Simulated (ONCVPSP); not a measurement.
## How hard is this thorium (Th) ONCV potential?

ONCVPSP 4.0.1 input, shortened (lines: element, Z, core and valence counts, functional; n l f; lmax; l rc ep ncon nbas qcut; lloc lpopt rc5 dvloc0; l nproj debl; icmod fcfact rcfact), PBE, scalar-relativistic:

```
  Th 90.00   12    6        4      upf
    1    0    2.00
    2    0    2.00
    2    1    6.00
    3    0    2.00
    3    1    6.00
    3    2   10.00
    4    0    2.00
    4    1    6.00
    4    2   10.00
    4    3   14.00
    5    0    2.00
    5    1    6.00
    5    2   10.00
    6    0    2.00
    6    1    6.00
    6    2    2.00
    7    0    1.50
    7    1    0.50
    3
    0    2.15    0.00    3    8    5.10
    1    3.25    0.00    4    8    5.40
    2    1.30    0.00    4    9   10.50
    3    2.85    0.02    4    7    3.70
    4    5    1.25    0.00
    0    3    2.50
    1    2    3.80
    2    2    2.70
    3    2    2.70
    3    4.50    1.50
```

In the f channel the program set the typed energies aside and used -0.164, 2.536 Ha.

**Question.** For each optimised wave give the share of its norm inside rc, the residual kinetic energy above qcut (Ha) and the cutoffs (Ha) for errors of 10, 1, 0.1 and 0.01 mHa per electron.

**Answer.**

| wave | norm inside rc | residual KE | 10 mHa | 1 mHa | 0.1 mHa | 0.01 mHa |
| --- | --- | --- | --- | --- | --- | --- |
| 6s | 0.894 | 1.5e-05 | 7.7 | 9.9 | 11.5 | 16.1 |
| 7s | 0.059 | 1.0e-05 | 6.5 | 9.2 | 11.2 | 13.9 |
| s projector 3 | 0.109 | 2.5e-04 | 9.2 | 11.6 | 15.2 | 30.8 |
| 6p | 0.971 | 4.0e-09 | 3.3 | 4.4 | 6.1 | 9.2 |
| 7p | 0.070 | 1.5e-09 | 2.3 | 3.6 | 6.4 | 9.4 |
| 5d | 0.877 | 8.6e-07 | 32.9 | 40.2 | 46.1 | 50.5 |
| 6d | 0.037 | 3.9e-07 | 26.2 | 34.5 | 41.3 | 46.9 |
| f projector 1 | 0.930 | 1.4e-01 | 21.8 | 26.2 | 35.0 | 55.0 |
| f projector 2 | 0.213 | 9.1e-01 | 29.6 | 34.3 | 43.7 | 64.5 |

The occupied waves need 40 Ha and 46 Ha for 1 and 0.1 mHa. Note: ghosts flagged at negative energy: s at -125.0 eV, p at -41.3 eV, f at -141.6 eV (a further GHOST(-) flag falls on a real empty level of the atom); no localised positive-energy state flagged. A true bound ghost makes a file unfit for plane-wave use.

Run time: the ONCVPSP run behind this took 6.8 s of wall time on one thread (processor not recorded).
